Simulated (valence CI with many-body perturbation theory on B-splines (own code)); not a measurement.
# Level structure of Bh XLV

Computed by configuration interaction combined with many-body perturbation theory (CI+MBPT): three valence electrons over a frozen Dirac-Fock core [Kr] 4d10 4f14, a basis of 9 s, 9 p, 8 d, 6 f, 3 g, 1 h functions for each j, with the one-electron correlation potential Σ1, the two-electron term Σ2, the three-electron term Σ3, Breit, model QED; selected CI, second order for the rest, scaled by the run's own slope (own B-spline code, finite nucleus).

The last digits are not significant, and no measured levels were compared; by estimate large intervals hold to a few tenths of a per cent, small ones and those within an open d or f shell to about a per cent. The list stops below the first excitations out of the core. The start configuration was taken from a lighter ion of the sequence.

Levels 1 to 7 of 7, with energies above the lowest level, (5s^2 5p1/2) J=1/2. "Leading %" is the weight of the configuration and term that name the level; weights of strongly mixed levels are sums over their largest components and can fall short, so below about 35 % the name and the second component can differ from the true leading terms, or belong to a minority configuration. In the jj column 3d3/2^4 stands for four electrons in 3d with j = 3/2.

```csv
No.,Configuration,Term,J,E (cm⁻¹),Leading %,Second component,g,Leading jj
1,5s²5p,²P°,1/2,0,100,,0.659,5s^2 5p1/2 (100 %)
2,5s5p²,⁴P,1/2,817210,50,32 % 5s5p² ²S,2.073,5s 5p1/2^2 (100 %)
3,5s²5p,²P°,3/2,1618200,100,,1.330,5s^2 5p3/2 (100 %)
4,5s5p²,⁴P,3/2,2342900,88,9 % 5s5p² ²D,1.631,5s 5p1/2 5p3/2 (100 %)
5,5s5p²,²D,5/2,2401000,63,36 % 5s5p² ⁴P,1.339,5s 5p1/2 5p3/2 (99 %)
6,5s5p²,²D,3/2,2471500,59,37 % 5s5p² ²P,1.019,5s 5p1/2 5p3/2 (98 %)
7,5s5p²,²P,1/2,2476800,68,31 % 5s5p² ⁴P,1.292,5s 5p1/2 5p3/2 (99 %)
```

The ionisation energy to 5s² ¹S0 of the next ion comes out as 1937.6 eV. All 7 levels together are meant to be complete up to 2716500 cm⁻¹.

The run behind this took 76 s of wall time on one thread of Arm Neoverse V2. The host was shared, so the time is rough.
